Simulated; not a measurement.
All-electron atom: No30+ in [Xe] 4f14 5d2 6s2 (not the ground configuration).

All-electron calculation, Dirac Kohn-Sham, PBEsol, spin-unpolarised, spherical densities, finite nucleus; open shells are shared between the two j in proportion to 2j + 1; Fermi nuclear charge, rms radius 5.9 fm (estimated from 0.836 A^(1/3) + 0.57 fm). Program: a radial shooting solver on a logarithmic mesh with Libxc functionals.

Energy parts (hartree):
| part | energy |
|---|---|
| total | -36357.9115 |
| kinetic | 47612.7130 |
| electron-nucleus | -94308.9600 |
| Hartree | 10874.7079 |
| exchange-correlation | -536.3725 |

Orbitals (lengths in bohr, moments of r in powers of bohr; <r^-3> diverges for s and p1/2; r(max) is where P^2 peaks):
orbital  occ.  eigenvalue (hartree)  <r^-3>    r(max)  <1/r>       <r^4>
1s1/2       2             -5524.443       -  0.006639  149.4   1.110e-07
2s1/2       2             -1101.596       -   0.04115  38.78  0.00001419
2p1/2       2             -1069.139       -   0.02831  38.90   7.783e-06
2p3/2       4             -830.9010   51750   0.03865  25.71  0.00001798
3s1/2       2             -311.0544       -    0.1169  13.92   0.0005026
3p1/2       2             -295.7915       -    0.1073  13.86   0.0004155
3p3/2       4             -239.3126   13480    0.1276  10.35   0.0007603
3d3/2       4             -215.3556    2425   0.09720  10.26   0.0004671
3d5/2       6             -204.6626    1744    0.1024  9.634   0.0005504
4s1/2       2             -106.7703       -    0.2584  6.004    0.009516
4p1/2       2             -99.58465       -    0.2531  5.907    0.009364
4p3/2       4             -83.88425    3831    0.2907  4.707     0.01576
4d3/2       4             -72.57072   665.3    0.2766  4.544     0.01532
4d5/2       6             -69.78759   464.2    0.2868  4.325     0.01749
4f5/2       6             -54.94295   123.1    0.2370  4.107     0.01499
4f7/2       8             -54.14517   113.6    0.2413  4.026     0.01592
5s1/2       2             -47.13474       -    0.5121  2.888      0.1244
5p1/2       2             -43.97777       -    0.5185  2.802      0.1350
5p3/2       4             -39.10617    1226    0.5822  2.374      0.2059
5d3/2     0.8             -34.25275   203.7    0.5985  2.234      0.2447
5d5/2     1.2             -33.40527   143.3    0.6155  2.159      0.2702
5f5/2       0             -27.45924   34.68    0.6379  1.959      0.3505
5f7/2       0             -27.23470   32.20    0.6452  1.935      0.3639
6s1/2       2             -26.36653       -    0.9069  1.651       1.005
6p1/2       0             -24.87878       -    0.9307  1.601       1.124
6p3/2       0             -22.82757   529.9     1.020  1.416       1.567
7s1/2       0             -16.94601       -     1.438  1.074       5.381

The highest occupied level is 6s1/2 at -717.47 eV. The configuration is held as typed, so some empty levels lie below it. The electron density at the nucleus is 1.449e+07 e/bohr^3. Summed over all electrons, <r^2> = 8.882 bohr^2, which gives a Langevin (diamagnetic) susceptibility term of -7.03 x 10^-6 cm^3/mol.

The calculation behind this took 0.22 s of wall time on one thread (processor not recorded).
